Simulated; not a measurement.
Fe II, configuration [Ar] 3d4 4s1 4d2 (not the ground configuration). All-electron calculation, Dirac Kohn-Sham, LDA (Slater exchange, Perdew-Wang correlation), spin-unpolarised, spherical densities, finite nucleus; open shells fill j = l - 1/2 first; Fermi nuclear charge, rms radius 3.7377 fm. Program: a radial shooting solver on a logarithmic mesh with Libxc functionals.

Normalised radial functions P(r) = r R(r) (large component), r in bohr:

r	2p3/2	3s1/2
0.002235	0.0026	0.0685
0.003388	0.0059	0.0999
0.005177	0.0135	0.1444
0.007911	0.0302	0.2031
0.01209	0.0667	0.2737
0.01847	0.1430	0.3438
0.02823	0.2941	0.3817
0.04313	0.5685	0.3292
0.06538	0.9925	0.1224
0.09991	1.5333	-0.2564
0.1527	1.9506	-0.6208
0.2333	1.8776	-0.5562
0.3565	1.2134	0.1899
0.5447	0.4428	1.0753
0.8323	0.0710	1.1666
1.262	0.0037	0.5769
1.928	0.0000	0.1188
2.946	0.0000	0.0077
4.502	0.0000	0.0001
6.879	0.0000	0.0000
10.51	0.0000	0.0000

2p3/2: eigenvalue -726.89 eV, 0 radial nodes, <r> = 0.237 bohr, 90 % of the charge inside 0.388 bohr. 3s1/2: eigenvalue -124.07 eV, 2 radial nodes at r = 0.0763, 0.328 bohr, <r> = 0.799 bohr, 90 % of the charge inside 1.19 bohr.

Timing: the run behind this took 0.09 s on one thread (processor not recorded).
